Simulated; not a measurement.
C2H6Cl2SSi2 (`C=C[SiH](Cl)S[SiH2]Cl`) at its PBE0-D4/def2-TZVP geometry, where that method's forces vanish. Total charge 0; spin multiplicity 1.

```xyz
13

C    -1.7133    0.0991    1.1103
C    -1.2635    0.5544   -0.0550
Si   -0.5626   -0.5168   -1.3857
Cl   -0.8248   -2.4889   -0.8870
S     1.5028   -0.0844   -1.7326
Si    2.1700    0.3608    0.2347
Cl    1.9327   -1.2098    1.5315
H    -2.1089    0.7659    1.8708
H    -1.7012   -0.9591    1.3511
H    -1.2885    1.6261   -0.2481
H    -1.2093   -0.2998   -2.6981
H     1.4504    1.5149    0.8113
H     3.6161    0.6376    0.0966
```

Q: What forces (eV/Å) does r2SCAN-D4/def2-TZVPP give on these atoms? (Best estimate.)

A: The calculation gave: 
```
C1  -0.092 -0.048  0.203
C2   0.054  0.039 -0.190
Si3 -0.054  0.031 -0.041
Cl4 -0.021 -0.078  0.012
S5   0.060  0.025 -0.073
Si6  0.054  0.066  0.006
Cl7 -0.003 -0.052  0.059
H8   0.004 -0.008  0.000
H9   0.000  0.014  0.000
H10  0.000  0.013  0.007
H11  0.008  0.006  0.020
H12  0.021 -0.011 -0.008
H13 -0.030  0.004  0.005
```

Wall times of runs on this molecule (13 atoms): r2SCAN-D4/def2-TZVPP single point, 3.2 s; PBE0-D4/def2-TZVPP single point, 3.3 s; PBE0-D4/def2-TZVP relaxation, 25 s. They ran on one NVIDIA H100 GPU, with 2 threads of AMD EPYC 7R13. The hosts and some GPUs were shared, so the times are rough. The program was a development build.
